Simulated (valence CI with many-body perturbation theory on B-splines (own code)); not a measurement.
**Forbidden lines of Th L**

Level of theory: relativistic CI+MBPT: five valence electrons over a frozen Dirac-Fock core [Kr], a basis of 7 s, 7 p, 8 d, 6 f, 4 g, 1 h functions for each j, with the one-electron correlation potential Σ1 (screened to all orders), the two-electron term Σ2, the three-electron term Σ3, Breit, model QED; selected single and double excitations, second order for the rest, scaled by the run's own slope (own B-spline code, finite nucleus).

No measured spectrum was set against this ion. As an estimate, large intervals hold to a few tenths of a per cent, small ones and those within an open d or f shell to about a per cent. Excitations out of the core, of the other parity, are not computed and may begin above about 177 eV (a cautious bound); beyond it only levels of the ground parity were kept, without lifetimes.

Lines 51 to 100 of 120 in falling wavelength, among levels below 177.14 eV, chosen from the decays that carry over 1 % of a level's rate. Wavelengths and rates use the calculated energies. Electric multipoles are in the length gauge, E1 and E2 with the static RPA response of the core. Weak lines are less certain than strong ones. Lines between different terms over intervals too small for the method are left out, as are lines whose strength nearly cancels. The highest levels of a list are the least certain. Branching is blank where the lifetime is uncertain.

Levels are named by their leading jj configuration (3d3/2^4 stands for four electrons in 3d with j = 3/2), which in mixed levels can hold well under half, so a name can repeat and another be missing. Letters in brackets count levels of one name in rising energy.

| λ vac (nm) | Upper | Lower | Type | A (s⁻¹) | Branch % |
| --- | --- | --- | --- | --- | --- |
| 24.65 | (4d3/2 4d5/2^4) J=7/2 [a] | (4d3/2^2 4d5/2^3) J=5/2 [b] | M1 | 4.40e+05 | 16.0 |
| 24.62 | (4d3/2 4d5/2^4) J=5/2 [a] | (4d3/2^2 4d5/2^3) J=7/2 [a] | M1 | 6.47e+05 | 16.2 |
| 24.61 | (4d3/2^2 4d5/2^3) J=3/2 [b] | (4d3/2^3 4d5/2^2) J=1/2 | M1 | 9.04e+04 | 13.2 |
| 24.56 | (4d3/2 4d5/2^4) J=9/2 | (4d3/2^2 4d5/2^3) J=7/2 [b] | M1 | 2.63e+05 | 13.4 |
| 24.49 | (4d3/2^2 4d5/2^3) J=13/2 | (4d3/2^3 4d5/2^2) J=11/2 | M1 | 2.07e+05 |  |
| 24.46 | (4d3/2^2 4d5/2^3) J=1/2 [a] | (4d3/2^3 4d5/2^2) J=3/2 [a] | M1 | 1.31e+06 | 67.1 |
| 24.40 | (4d3/2^3 4d5/2^2) J=3/2 [a] | (4d3/2^4 4d5/2) J=5/2 | M1 | 1.35e+06 | 100.0 |
| 24.07 | (4d3/2 4d5/2^4) J=9/2 | (4d3/2^2 4d5/2^3) J=9/2 [b] | M1 | 8.24e+05 | 42.0 |
| 24.05 | (4d3/2 4d5/2^4) J=3/2 [a] | (4d3/2^2 4d5/2^3) J=5/2 [b] | M1 | 3.84e+05 | 11.2 |
| 24.02 | (4d3/2^2 4d5/2^3) J=7/2 [b] | (4d3/2^3 4d5/2^2) J=5/2 [b] | M1 | 2.78e+04 | 5.4 |
| 23.96 | (4d3/2^2 4d5/2^3) J=3/2 [a] | (4d3/2^3 4d5/2^2) J=3/2 [a] | M1 | 1.24e+06 | 48.2 |
| 23.90 | (4d3/2 4d5/2^4) J=5/2 [b] | (4d3/2^2 4d5/2^3) J=3/2 [b] | M1 | 4.57e+05 | 21.3 |
| 23.86 | (4d3/2 4d5/2^4) J=5/2 [b] | (4d3/2^2 4d5/2^3) J=5/2 [c] | M1 | 9.44e+04 | 4.4 |
| 23.86 | (4d3/2 4d5/2^4) J=3/2 [a] | (4d3/2^2 4d5/2^3) J=3/2 [a] | M1 | 1.38e+06 | 40.4 |
| 23.77 | (4d3/2^2 4d5/2^3) J=5/2 [b] | (4d3/2^3 4d5/2^2) J=3/2 [a] | M1 | 2.07e+05 | 14.2 |
| 23.69 | (4d3/2^2 4d5/2^3) J=5/2 [c] | (4d3/2^3 4d5/2^2) J=5/2 [b] | M1 | 4.90e+04 | 2.8 |
| 23.66 | (4d3/2^2 4d5/2^3) J=3/2 [b] | (4d3/2^3 4d5/2^2) J=5/2 [b] | M1 | 3.86e+05 | 56.3 |
| 23.64 | (4d3/2^2 4d5/2^3) J=9/2 [b] | (4d3/2^3 4d5/2^2) J=9/2 | M1 | 9.34e+05 | 56.8 |
| 23.49 | (4d3/2 4d5/2^4) J=11/2 | (4d3/2^2 4d5/2^3) J=13/2 | M1 | 2.98e+05 | 14.0 |
| 23.38 | (4d3/2^2 4d5/2^3) J=5/2 [b] | (4d3/2^3 4d5/2^2) J=7/2 [a] | M1 | 4.89e+05 | 33.6 |
| 23.38 | (4d3/2 4d5/2^4) J=3/2 [a] | (4d3/2^2 4d5/2^3) J=1/2 [a] | M1 | 9.69e+05 | 28.4 |
| 23.18 | (4d3/2^2 4d5/2^3) J=7/2 [b] | (4d3/2^3 4d5/2^2) J=9/2 | M1 | 2.84e+05 | 54.8 |
| 23.15 | (4d3/2^2 4d5/2^3) J=1/2 [b] | (4d3/2^3 4d5/2^2) J=1/2 | M1 | 6.08e+05 | 48.2 |
| 23.10 | (4d3/2^3 4d5/2^2) J=9/2 | (4d3/2^4 4d5/2) J=5/2 | E2 | 5.29e+02 | 65.1 |
| 23.06 | (4d3/2 4d5/2^4) J=7/2 [a] | (4d3/2^2 4d5/2^3) J=9/2 [a] | M1 | 8.96e+05 | 32.5 |
| 22.97 | (4d3/2^2 4d5/2^3) J=7/2 [a] | (4d3/2^3 4d5/2^2) J=5/2 [a] | M1 | 3.86e+05 | 24.8 |
| 22.97 | (4d3/2^2 4d5/2^3) J=7/2 [c] | (4d3/2^3 4d5/2^2) J=7/2 [b] | M1 | 3.54e+05 | 40.4 |
| 22.58 | (4d3/2^2 4d5/2^3) J=9/2 [b] | (4d3/2^3 4d5/2^2) J=11/2 | M1 | 3.07e+05 | 18.7 |
| 22.53 | (4d3/2 4d5/2^4) J=5/2 [a] | (4d3/2^2 4d5/2^3) J=5/2 [a] | M1 | 3.01e+06 | 75.2 |
| 22.51 | (4d3/2 4d5/2^4) J=11/2 | (4d3/2^2 4d5/2^3) J=9/2 [a] | M1 | 3.82e+05 | 17.9 |
| 22.44 | (4d3/2 4d5/2^4) J=7/2 [a] | (4d3/2^2 4d5/2^3) J=7/2 [a] | M1 | 7.61e+05 | 27.6 |
| 22.32 | (4d3/2^3 4d5/2^2) J=5/2 [b] | (4d3/2^4 4d5/2) J=5/2 | M1 | 1.59e+04 | 67.6 |
| 22.32 | (4d3/2^3 4d5/2^2) J=5/2 [b] | (4d3/2^4 4d5/2) J=5/2 | E2 | 2.37e+03 | 10.1 |
| 22.20 | (4d3/2 4d5/2^4) J=11/2 | (4d3/2^2 4d5/2^3) J=11/2 | M1 | 1.22e+06 | 57.2 |
| 22.12 | (4d3/2^2 4d5/2^3) J=3/2 [c] | (4d3/2^3 4d5/2^2) J=3/2 [b] | M1 | 2.31e+05 | 46.4 |
| 22.12 | (4d3/2^2 4d5/2^3) J=7/2 [c] | (4d3/2^3 4d5/2^2) J=5/2 [b] | M1 | 1.58e+05 | 18.0 |
| 22.07 | (4d3/2^2 4d5/2^3) J=9/2 [b] | (4d3/2^3 4d5/2^2) J=7/2 [a] | M1 | 2.48e+05 | 15.1 |
| 21.81 | (4d3/2 4d5/2^4) J=5/2 [b] | (4d3/2^2 4d5/2^3) J=5/2 [b] | M1 | 6.21e+05 | 29.0 |
| 21.73 | (4d3/2^2 4d5/2^3) J=5/2 [c] | (4d3/2^3 4d5/2^2) J=3/2 [a] | M1 | 2.66e+05 | 15.0 |
| 21.70 | (4d3/2^2 4d5/2^3) J=3/2 [b] | (4d3/2^3 4d5/2^2) J=3/2 [a] | M1 | 1.69e+05 | 24.6 |
| 21.68 | (4d3/2^2 4d5/2^3) J=7/2 [b] | (4d3/2^3 4d5/2^2) J=7/2 [a] | M1 | 2.02e+04 | 3.9 |
| 21.65 | (4d3/2 4d5/2^4) J=5/2 [b] | (4d3/2^2 4d5/2^3) J=3/2 [a] | M1 | 2.12e+05 | 9.9 |
| 21.53 | (4d3/2^3 4d5/2^2) J=1/2 | (4d3/2^4 4d5/2) J=5/2 | E2 | 1.71e+03 | 36.4 |
| 21.52 | (4d3/2^3 4d5/2^2) J=7/2 [b] | (4d3/2^4 4d5/2) J=5/2 | M1 | 2.86e+04 | 98.2 |
| 21.41 | (4d3/2^2 4d5/2^3) J=5/2 [c] | (4d3/2^3 4d5/2^2) J=7/2 [a] | M1 | 5.57e+05 | 31.3 |
| 21.41 | (4d3/2^2 4d5/2^3) J=7/2 [c] | (4d3/2^3 4d5/2^2) J=9/2 | M1 | 3.47e+05 | 39.6 |
| 21.33 | (4d3/2 4d5/2^4) J=9/2 | (4d3/2^2 4d5/2^3) J=9/2 [a] | M1 | 2.66e+04 | 1.4 |
| 21.27 | (4d3/2^2 4d5/2^3) J=9/2 [c] | (4d3/2^3 4d5/2^2) J=7/2 [b] | M1 | 3.73e+05 | 78.0 |
| 21.20 | (4d3/2^2 4d5/2^3) J=5/2 [d] | (4d3/2^3 4d5/2^2) J=3/2 [b] | M1 | 3.65e+05 | 45.3 |
| 21.19 | (4d3/2^2 4d5/2^3) J=3/2 [a] | (4d3/2^3 4d5/2^2) J=5/2 [a] | M1 | 6.88e+05 | 26.8 |

Run time: the run behind this took 7 min on one thread of Intel Xeon at 2.3 GHz. The host was shared with other jobs, which can slow a run.
